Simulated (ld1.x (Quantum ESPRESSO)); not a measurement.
# Fr: RRKJ pseudisation with PBEsol, scalar-relativistic reference atom.

Fr, norm-conserving RRKJ (Kleinman–Bylander form), made with ld1.x (Quantum ESPRESSO) 7.5 (PBEsol, scalar-relativistic). Core [Xe] 4f14 5d10, reference 6s2 6p6 6d0 7s0 7p1. Waves: 6s (bound): rc 1.60 bohr; 6p (bound): rc 3.00 bohr; 6d (bound, empty): rc 4.20 bohr. Local part: the d channel. Core correction: Bessel-smoothed model core inside 1.35 bohr. rho0 = 0.001.

Occupied shells without a wave of their own: 7p. They enter only through the test configuration that unscreens the potential, and ld1.x also counts them in the model core charge.

Poles of the logarithmic derivatives, all-electron (AE) and pseudo (PS). s: poles at 0.6, 3.8 (AE) and 0.3, 1.6, 4.8 (PS) Ry. p: poles at -1.0, 1.4, 4.8 (AE) and -1.0, 1.3, 4.2 (PS) Ry. d: poles at 0.3, 2.7 (AE) and 0.3, 2.6 (PS) Ry. Test radius 4.55 bohr.

- Cutoffs needed: 45 Ry and 60 Ry (the cutoffs (Ry, on a coarse ladder) from which the occupation-weighted sum of valence levels, in a spherical-Bessel basis at the reference potential, stays within 10 and 1 mRy of its value at 400 Ry)
- Ghost test: no extra level below or beside the all-electron valence levels (s, p, d, f tested) (spherical-Bessel basis up to 400 Ry, 20 bohr box)
- Configuration tests: 5 of 7 tests not solved or not reliable; not counted: 6s2 6p6 6d1 7s0 7p0 (solver errors, printed error -467 eV); 6s2 6p5 6d0 7s1 7p0 (solver errors, printed error -449 eV); 6s2 6p6 6d0.5 7s0.5 7p0 (solver errors, printed error -449 eV); 2 more

ld1.x takes every shell without a wave as core, so the model core holds the 7p electrons as well and exchange and correlation see them twice. This cancels in the reference configuration, but the file is broken for other ones, and its errors say nothing about a proper core correction.

The run behind this needed 3.1 s on one thread (processor not recorded).
